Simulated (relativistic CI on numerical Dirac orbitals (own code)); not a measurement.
Radial Dirac CI calculation of Es.

Command:

```sh
python run_levels.py task.json out
```

Input:

```
atom Es  Z=99  charge=0  electrons=99
nucleus A=252  rms_radius_fm=5.8505
hamiltonian dirac-coulomb  breit=on  qed=on  c_scale=1
orbitals kli  potential=per-configuration
slater_scale 1
correlation none
mixing on
grid step=0.0125 r_max=226.52
scf mixing=0.4 start=green max_iterations=150 tolerance=2e-08 node_fill=0.05
configurations
  [Rn] 5f11 7s2
  [Rn] 5f12 7s
end
```

Output:

```
SCF 1: [Rn] 5f11 7s2
 iter      energy (Ha)   residual   last orbital (Ha)
    1    -33928.625261   2.19e+00     -0.30847
    2    -33949.375701   9.16e-01     -0.19614
    3    -33951.742848   5.73e-01     -0.26928
    4    -33952.564441   2.10e-01     -0.23573
    5    -33952.587608   1.86e-01     -0.24061
    6    -33952.696299   5.23e-02     -0.31517
    7    -33952.696093   5.06e-02     -0.31770
    8    -33952.696381   1.90e-02     -0.36671
    9    -33952.696356   1.65e-02     -0.37082
   10    -33952.695714   5.83e-03     -0.38816
   11    -33952.695719   2.77e-04     -0.39795
   12    -33952.695709   2.34e-04     -0.39744
   13    -33952.695729   1.68e-05     -0.39748
   14    -33952.695729   1.26e-05     -0.39748
   15    -33952.695729   6.79e-06     -0.39748
   16    -33952.695729   9.27e-07     -0.39748
   17    -33952.695729   2.17e-07     -0.39748
   18    -33952.695729   3.90e-08     -0.39748
   19    -33952.695729   4.48e-09     -0.39748
SCF 2: [Rn] 5f12 7s
 iter      energy (Ha)   residual   last orbital (Ha)
    1    -33926.003116   2.22e+00     -0.30847
    2    -33903.127138   3.38e+00     -0.18099
    3    -33949.656786   9.07e-01     -0.47225
    4    -33952.033007   5.18e-01     -0.45284
    5    -33952.373271   4.82e-01     -0.36706
    6    -33952.501021   2.27e-01     -0.33184
    7    -33952.501360   2.26e-01     -0.33164
    8    -33952.515324   1.89e-01     -0.30681
    9    -33952.515376   1.89e-01     -0.30592
      ... 34 steps not shown
   44    -33952.540599   1.34e-02     -0.28960
   45    -33952.543558   1.59e-03     -0.28935
   46    -33952.544213   3.00e-03     -0.28951
   47    -33952.543846   5.60e-04     -0.28929
   48    -33952.543744   2.12e-05     -0.28923
   49    -33952.543747   5.39e-06     -0.28923
   50    -33952.543749   7.85e-06     -0.28923
   51    -33952.543747   1.45e-06     -0.28923
   52    -33952.543747   6.25e-07     -0.28923
   53    -33952.543747   2.13e-07     -0.28923
   54    -33952.543747   3.98e-08     -0.28923
   55    -33952.543747   5.66e-09     -0.28923
orbital energies (Ha): 5d3/2 -5.3356  5d5/2 -4.8526  6s -2.3722  6p1/2 -1.5470  6p3/2 -1.0400  5f5/2 -0.4548  5f7/2 -0.3907  7s -0.3975
configuration averages (Ha): Dirac-Coulomb, Breit, QED
  5f11 7s2                    -33952.695729   49.321146   35.248457
  5f12 7s                     -33952.543747   49.318118   35.247160
levels: no., configuration, term, J, E (cm-1), weight
   1 5f11 7s2               4I*  15/2             0.0  0.92
   2 5f11 7s2               2G*  9/2          10211.5  0.39
   3 5f11 7s2               4I*  13/2         10771.2  0.98
   4 5f11 7s2               2H*  11/2         11447.8  0.51
   5 5f11 7s2               2P*  3/2          15804.0  0.33
   6 5f11 7s2               4I*  9/2          18711.3  0.41
   7 5f11 7s2               4I*  11/2         21282.9  0.49
   8 5f11 7s2               4F*  5/2          22591.3  0.54
   9 5f11 7s2               4F*  7/2          22641.3  0.84
  10 5f11 7s2               4S*  3/2          24222.7  0.43
  11 5f11 7s2               2K*  15/2         26624.5  0.81
  12 5f11 7s2               2G*  7/2          27539.5  0.38
  13 5f11 7s2               4G*  9/2          27557.5  0.45
  14 5f11 7s2               2H*  11/2         29613.5  0.51
lowest total energy -33868.292428 Ha
end: converged
```

Against the reference input this run has: end of the grid at 226.52 bohr. The reference run ends at -33868.292428 Ha with Breit and QED terms. The change (end of the grid at 226.52 bohr) leaves the energy and the levels as they were.

With so few configurations and no correlation, terms lie too far apart (by 10 to 50 % or more near neutrality), their order can be wrong, and levels of other configurations are missing. Terms and fine structure of an open d or f shell near neutrality can be off by tens of per cent either way.
